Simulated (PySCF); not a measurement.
PySCF input for C3H13NSi2, SMILES CCC(N)([SiH3])[SiH3], PBE/def2-TZVP. Coordinates come from a PBE0-D3(BJ)/def2-SVP optimisation. The structure was generated by enumeration, and PubChem lists no compound with its InChIKey, so it may never have been made. The values are those of a single conformer.

```python
import numpy as np
from pyscf import gto, scf, dft, lo
from pyscf.data import radii

mol = gto.M(
    atom='''
    C    -2.46170347    0.55338186   -0.01820235
    C    -1.27818146   -0.04622473   -0.76645027
    C    -0.00077458   -0.23879594    0.07023125
    N    -0.24282083   -1.22406846    1.13700848
    Si    0.66469084    1.40088768    0.79624434
    Si    1.31991805   -0.99636183   -1.07048390
    H    -2.76288487   -0.07476615    0.83485067
    H    -3.33742593    0.63719028   -0.67910496
    H    -2.24186053    1.56228979    0.36638333
    H    -1.57342708   -1.03377080   -1.16353704
    H    -1.04401761    0.58830376   -1.63934594
    H    -0.90866571   -0.86676890    1.82183217
    H     0.61090789   -1.43140246    1.65291063
    H     0.74254850    2.51626773   -0.20066107
    H     2.03580517    1.15258998    1.34499637
    H    -0.19913002    1.83421367    1.94115108
    H     2.48385691   -1.45266707   -0.24818116
    H     1.79942350    0.02686059   -2.05198156
    H     0.75404850   -2.16339044   -1.81249010
    ''',
    basis='def2-TZVP',
    charge=0,
    spin=0,
    max_memory=1600,
    verbose=4,
)
mf = dft.RKS(mol, xc='pbe').density_fit(auxbasis='def2-universal-jkfit')
mf.grids.level = 3
mf.conv_tol = 1e-10
mf.max_cycle = 100
mf.kernel()
mf.analyze()

# [left out here: the lines that compute and print the populations, bond orders and multipoles]
```

Log of the run:

```
PySCF version 2.14.0

[INPUT] verbose = 4
[INPUT] num. atoms = 19
[INPUT] num. electrons = 66
[INPUT] charge = 0
[INPUT] spin (= nelec alpha-beta = 2S) = 0
[INPUT] symmetry False subgroup None
[INPUT] Mole.unit = angstrom
[INPUT] Symbol           X                Y                Z      unit          X                Y                Z       unit  Magmom
[INPUT]  1 C     -2.461703470000   0.553381860000  -0.018202350000 AA   -4.651945358191   1.045740157702  -0.034397456323 Bohr   0.0
[INPUT]  2 C     -1.278181460000  -0.046224730000  -0.766450270000 AA   -2.415412896897  -0.087352079882  -1.448381098399 Bohr   0.0
[INPUT]  3 C     -0.000774580000  -0.238795940000   0.070231250000 AA   -0.001463744062  -0.451258926258   0.132717827886 Bohr   0.0
[INPUT]  4 N     -0.242820830000  -1.224068460000   1.137008480000 AA   -0.458864866040  -2.313154147118   2.148634628508 Bohr   0.0
[INPUT]  5 Si     0.664690840000   1.400887680000   0.796244340000 AA    1.256083645107   2.647294046477   1.504683730835 Bohr   0.0
[INPUT]  6 Si     1.319918050000  -0.996361830000  -1.070483900000 AA    2.494283621370  -1.882850979670  -2.022921391756 Bohr   0.0
[INPUT]  7 H     -2.762884870000  -0.074766150000   0.834850670000 AA   -5.221095718005  -0.141287546888   1.577639121210 Bohr   0.0
[INPUT]  8 H     -3.337425930000   0.637190280000  -0.679104960000 AA   -6.306820968722   1.204115118435  -1.283322384234 Bohr   0.0
[INPUT]  9 H     -2.241860530000   1.562289790000   0.366383330000 AA   -4.236502411172   2.952299830304   0.692364150306 Bohr   0.0
[INPUT] 10 H     -1.573427080000  -1.033770800000  -1.163537040000 AA   -2.973346258174  -1.953543687573  -2.198766341387 Bohr   0.0
[INPUT] 11 H     -1.044017610000   0.588303760000  -1.639345940000 AA   -1.972907352123   1.111732984452  -3.097914850018 Bohr   0.0
[INPUT] 12 H     -0.908665710000  -0.866768900000   1.821832170000 AA   -1.717129330683  -1.637955834291   3.442763846222 Bohr   0.0
[INPUT] 13 H      0.610907890000  -1.431402460000   1.652910630000 AA    1.154448599436  -2.704958623429   3.123548399082 Bohr   0.0
[INPUT] 14 H      0.742548500000   2.516267730000  -0.200661070000 AA    1.403213299207   4.755056865781  -0.379194466162 Bohr   0.0
[INPUT] 15 H      2.035805170000   1.152589980000   1.344996370000 AA    3.847114214274   2.178079396118   2.541674777834 Bohr   0.0
[INPUT] 16 H     -0.199130020000   1.834213670000   1.941151080000 AA   -0.376301200979   3.466161490233   3.668243907604 Bohr   0.0
[INPUT] 17 H      2.483856910000  -1.452667070000  -0.248181160000 AA    4.693809292508  -2.745142912474  -0.468994421677 Bohr   0.0
[INPUT] 18 H      1.799423500000   0.026860590000  -2.051981560000 AA    3.400417597106   0.050759158644  -3.877683161058 Bohr   0.0
[INPUT] 19 H      0.754048500000  -2.163390440000  -1.812490100000 AA    1.424945149639  -4.088215432102  -3.425109892486 Bohr   0.0

nuclear repulsion = 391.312161988532
number of shells = 122
number of NR pGTOs = 414
number of NR cGTOs = 276
basis = def2-TZVP
ecp = {}


[settings echo left out]
init E= -755.347096684007
  HOMO = -0.271753735467115  LUMO = -0.0549454642144999  gap/eV = 5.89965
cycle= 1 E= -755.294922200375  delta_E= 0.0522  |g|= 0.601  |ddm|= 3.06
  HOMO = -0.100766875549859  LUMO = 0.00302925137370869  gap/eV = 2.82444
cycle= 2 E= -755.056997362685  delta_E= 0.238  |g|= 1.13  |ddm|=  1.9
  HOMO = -0.208929401278592  LUMO = -0.020933773243732  gap/eV = 5.11562
cycle= 3 E= -755.380400695213  delta_E= -0.323  |g|= 0.155  |ddm|=  1.5
  HOMO = -0.192655176094139  LUMO = -0.0198916284642235  gap/eV = 4.70114
cycle= 4 E= -755.38586797227  delta_E= -0.00547  |g|= 0.0685  |ddm|= 0.197
  HOMO = -0.197396252116231  LUMO = -0.0211933975277425  gap/eV = 4.79472
cycle= 5 E= -755.386978240521  delta_E= -0.00111  |g|= 0.0154  |ddm|= 0.0614
  HOMO = -0.197134805043248  LUMO = -0.0209244641991493  gap/eV = 4.79493
cycle= 6 E= -755.387034243045  delta_E= -5.6e-05  |g|= 0.00517  |ddm|= 0.0189
  HOMO = -0.197263263836881  LUMO = -0.0209178282712871  gap/eV = 4.79860
cycle= 7 E= -755.387041055943  delta_E= -6.81e-06  |g|= 0.00108  |ddm|= 0.00533
  HOMO = -0.197228837279724  LUMO = -0.0209124495512863  gap/eV = 4.79781
cycle= 8 E= -755.387041283864  delta_E= -2.28e-07  |g|= 0.000441  |ddm|= 0.00111
  HOMO = -0.197228274938304  LUMO = -0.0209024341869657  gap/eV = 4.79807
cycle= 9 E= -755.38704132975  delta_E= -4.59e-08  |g|= 0.000151  |ddm|= 0.000504
  HOMO = -0.197232512354947  LUMO = -0.0209072187799742  gap/eV = 4.79806
cycle= 10 E= -755.387041335168  delta_E= -5.42e-09  |g|= 3.98e-05  |ddm|= 0.000137
  HOMO = -0.197234448339607  LUMO = -0.020907972112645  gap/eV = 4.79809
cycle= 11 E= -755.387041335547  delta_E= -3.79e-10  |g|= 1.22e-05  |ddm|= 4.52e-05
  HOMO = -0.197233389212276  LUMO = -0.0209074772629827  gap/eV = 4.79807
cycle= 12 E= -755.387041335588  delta_E= -4.12e-11  |g|= 1.56e-06  |ddm|= 1.48e-05
  HOMO = -0.197233460429224  LUMO = -0.0209075190849195  gap/eV = 4.79807
[...]
pop of  4 Si 6py          0.00010
pop of  4 Si 6pz          0.00008
pop of  4 Si 3dxy         0.00290
pop of  4 Si 3dyz         0.00811
pop of  4 Si 3dz^2        0.00276
pop of  4 Si 3dxz         0.00534
pop of  4 Si 3dx2-y2      0.00523
pop of  4 Si 4dxy         0.00090
pop of  4 Si 4dyz         0.00218
pop of  4 Si 4dz^2        0.00062
pop of  4 Si 4dxz         0.00189
pop of  4 Si 4dx2-y2      0.00219
pop of  4 Si 4f-3         0.00014
pop of  4 Si 4f-2         0.00030
pop of  4 Si 4f-1         0.00028
pop of  4 Si 4f+0         0.00019
pop of  4 Si 4f+1         0.00018
pop of  4 Si 4f+2         0.00099
pop of  4 Si 4f+3         0.00025
pop of  5 Si 1s           1.99998
pop of  5 Si 2s           1.99955
pop of  5 Si 3s           1.10132
pop of  5 Si 4s           0.00305
pop of  5 Si 5s           0.00025
pop of  5 Si 2px          1.99978
pop of  5 Si 2py          1.99978
pop of  5 Si 2pz          1.99978
pop of  5 Si 3px          0.77360
pop of  5 Si 3py          0.83904
pop of  5 Si 3pz          0.80888
pop of  5 Si 4px          0.00704
pop of  5 Si 4py          0.00759
pop of  5 Si 4pz          0.00634
pop of  5 Si 5px          0.00089
pop of  5 Si 5py          0.00064
pop of  5 Si 5pz          0.00075
pop of  5 Si 6px          0.00010
pop of  5 Si 6py          0.00009
pop of  5 Si 6pz          0.00009
pop of  5 Si 3dxy         0.00438
pop of  5 Si 3dyz         0.00734
pop of  5 Si 3dz^2        0.00090
pop of  5 Si 3dxz         0.00633
pop of  5 Si 3dx2-y2      0.00384
pop of  5 Si 4dxy         0.00137
pop of  5 Si 4dyz         0.00265
pop of  5 Si 4dz^2        0.00053
pop of  5 Si 4dxz         0.00199
pop of  5 Si 4dx2-y2      0.00158
pop of  5 Si 4f-3         0.00022
pop of  5 Si 4f-2         0.00102
pop of  5 Si 4f-1         0.00016
pop of  5 Si 4f+0         0.00028
pop of  5 Si 4f+1         0.00012
pop of  5 Si 4f+2         0.00060
pop of  5 Si 4f+3         0.00017
pop of  6 H 1s            0.88432
pop of  6 H 2s            0.00358
pop of  6 H 3s            0.00226
pop of  6 H 2px           0.00017
pop of  6 H 2py           0.00022
pop of  6 H 2pz           0.00035
pop of  7 H 1s            0.87196
pop of  7 H 2s            0.00371
pop of  7 H 3s            0.00237
pop of  7 H 2px           0.00040
pop of  7 H 2py           0.00006
pop of  7 H 2pz           0.00022
pop of  8 H 1s            0.88164
pop of  8 H 2s            0.00331
pop of  8 H 3s            0.00224
pop of  8 H 2px           0.00008
pop of  8 H 2py           0.00053
pop of  8 H 2pz           0.00014
pop of  9 H 1s            0.88161
pop of  9 H 2s            0.00453
pop of  9 H 3s            0.00262
pop of  9 H 2px           0.00017
pop of  9 H 2py           0.00051
pop of  9 H 2pz           0.00014
pop of  10 H 1s           0.88562
pop of  10 H 2s           0.00327
pop of  10 H 3s           0.00242
pop of  10 H 2px          0.00010
pop of  10 H 2py          0.00024
pop of  10 H 2pz          0.00047
pop of  11 H 1s           0.77264
pop of  11 H 2s           0.00408
pop of  11 H 3s           0.00385
pop of  11 H 2px          0.00086
pop of  11 H 2py          0.00128
pop of  11 H 2pz          0.00066
pop of  12 H 1s           0.76905
pop of  12 H 2s           0.00434
pop of  12 H 3s           0.00387
pop of  12 H 2px          0.00057
pop of  12 H 2py          0.00174
pop of  12 H 2pz          0.00059
pop of  13 H 1s           1.07660
pop of  13 H 2s           0.00325
pop of  13 H 3s           0.00102
pop of  13 H 2px          0.00003
pop of  13 H 2py          0.00170
pop of  13 H 2pz          0.00150
pop of  14 H 1s           1.07427
pop of  14 H 2s           0.00286
pop of  14 H 3s           0.00054
pop of  14 H 2px          0.00250
pop of  14 H 2py          0.00012
pop of  14 H 2pz          0.00041
pop of  15 H 1s           1.07581
pop of  15 H 2s           0.00268
pop of  15 H 3s           0.00059
pop of  15 H 2px          0.00102
pop of  15 H 2py          0.00027
pop of  15 H 2pz          0.00173
pop of  16 H 1s           1.07610
pop of  16 H 2s           0.00261
pop of  16 H 3s           0.00060
pop of  16 H 2px          0.00189
pop of  16 H 2py          0.00030
pop of  16 H 2pz          0.00092
pop of  17 H 1s           1.07417
pop of  17 H 2s           0.00279
pop of  17 H 3s           0.00063
pop of  17 H 2px          0.00033
pop of  17 H 2py          0.00147
pop of  17 H 2pz          0.00139
pop of  18 H 1s           1.06537
pop of  18 H 2s           0.00336
pop of  18 H 3s           0.00048
pop of  18 H 2px          0.00052
pop of  18 H 2py          0.00184
pop of  18 H 2pz          0.00067
 [note: PySCF takes these on meta-Lowdin orbitals]
 ** Mulliken atomic charges  **
charge of    0C =     -0.34561
charge of    1C =     -0.19559
charge of    2C =     -0.26415
charge of    3N =     -0.49107
charge of    4Si =      0.36355
charge of    5Si =      0.41798
charge of    6H =      0.10911
charge of    7H =      0.12128
charge of    8H =      0.11206
charge of    9H =      0.11044
charge of   10H =      0.10788
charge of   11H =      0.21664
charge of   12H =      0.21983
charge of   13H =     -0.08410
charge of   14H =     -0.08070
charge of   15H =     -0.08210
charge of   16H =     -0.08242
charge of   17H =     -0.08079
charge of   18H =     -0.07225
Dipole moment(X, Y, Z, Debye): -0.69218,  0.27183,  0.52618
Mulliken charges [-0.3924 -0.183   0.0247 -0.4797  0.0511  0.1124  0.1132  0.126   0.131
  0.1063  0.1041  0.2111  0.2231 -0.0292 -0.0216 -0.0241 -0.0289 -0.0254
 -0.0187] spin [0. 0. 0. 0. 0. 0. 0. 0. 0. 0. 0. 0. 0. 0. 0. 0. 0. 0. 0.]
lowdin charges [-0.3203 -0.2987 -0.5601 -0.103   0.2186  0.2525  0.1214  0.1264  0.1249
  0.1455  0.148   0.1492  0.1557 -0.0307 -0.0248 -0.029  -0.0277 -0.0241
 -0.0237] spin [0. 0. 0. 0. 0. 0. 0. 0. 0. 0. 0. 0. 0. 0. 0. 0. 0. 0. 0.]
meta_lowdin charges [-0.3456 -0.1956 -0.2641 -0.4911  0.3635  0.418   0.1091  0.1213  0.1121
  0.1104  0.1079  0.2166  0.2198 -0.0841 -0.0807 -0.0821 -0.0824 -0.0808
 -0.0723] spin [0. 0. 0. 0. 0. 0. 0. 0. 0. 0. 0. 0. 0. 0. 0. 0. 0. 0. 0.]
IAO charges [-0.4272 -0.2543 -0.3536 -0.5677  0.4889  0.5485  0.137   0.151   0.1391
  0.1401  0.1361  0.2473  0.2518 -0.1109 -0.105  -0.107  -0.1083 -0.1083
 -0.0973] spin [0. 0. 0. 0. 0. 0. 0. 0. 0. 0. 0. 0. 0. 0. 0. 0. 0. 0. 0.]
bond order C1-C2: Mayer 0.994, Wiberg (Lowdin) 1.292
bond order C1-C3: Mayer 0.003, Wiberg (Lowdin) 0.139
bond order C2-C3: Mayer 0.951, Wiberg (Lowdin) 1.173
bond order C2-N4: Mayer 0.025, Wiberg (Lowdin) 0.126
bond order C3-N4: Mayer 0.894, Wiberg (Lowdin) 1.356
bond order C2-Si5: Mayer 0.021, Wiberg (Lowdin) 0.148
bond order C3-Si5: Mayer 0.990, Wiberg (Lowdin) 1.054
bond order N4-Si5: Mayer 0.079, Wiberg (Lowdin) 0.188
bond order C2-Si6: Mayer 0.047, Wiberg (Lowdin) 0.184
bond order C3-Si6: Mayer 0.954, Wiberg (Lowdin) 1.044
bond order N4-Si6: Mayer 0.057, Wiberg (Lowdin) 0.163
bond order Si5-Si6: Mayer 0.058, Wiberg (Lowdin) 0.193
bond order C1-H7: Mayer 0.969, Wiberg (Lowdin) 0.900
bond order C1-H8: Mayer 0.963, Wiberg (Lowdin) 0.898
bond order C1-H9: Mayer 0.960, Wiberg (Lowdin) 0.892
bond order C2-H10: Mayer 0.944, Wiberg (Lowdin) 0.823
bond order C2-H11: Mayer 0.947, Wiberg (Lowdin) 0.826
bond order N4-H12: Mayer 0.923, Wiberg (Lowdin) 0.937
bond order N4-H13: Mayer 0.927, Wiberg (Lowdin) 0.940
bond order Si5-H14: Mayer 0.923, Wiberg (Lowdin) 0.943
bond order Si5-H15: Mayer 0.942, Wiberg (Lowdin) 0.935
bond order Si5-H16: Mayer 0.937, Wiberg (Lowdin) 0.935
bond order Si6-H17: Mayer 0.937, Wiberg (Lowdin) 0.939
bond order Si6-H18: Mayer 0.936, Wiberg (Lowdin) 0.936
bond order Si6-H19: Mayer 0.942, Wiberg (Lowdin) 0.937
dipole / D [-0.6922  0.2718  0.5262] traceless quadrupole (Buckingham) / D A [[ 1.2894 -2.3811  0.9411]
 [-2.3811 -5.0995 -2.3825]
 [ 0.9411 -2.3825  3.8102]]
ESP charges [-4.682e-01  1.864e-01  2.084e-01 -8.567e-01  2.110e-02  2.510e-02
  1.268e-01  1.184e-01  1.219e-01  1.740e-02 -1.000e-04  3.315e-01
  3.527e-01 -2.650e-02 -3.770e-02 -4.800e-02 -1.550e-02 -3.460e-02
 -2.260e-02]
```

The calculation finished and met its thresholds.

Cost: about 80 core-seconds (a rough figure).
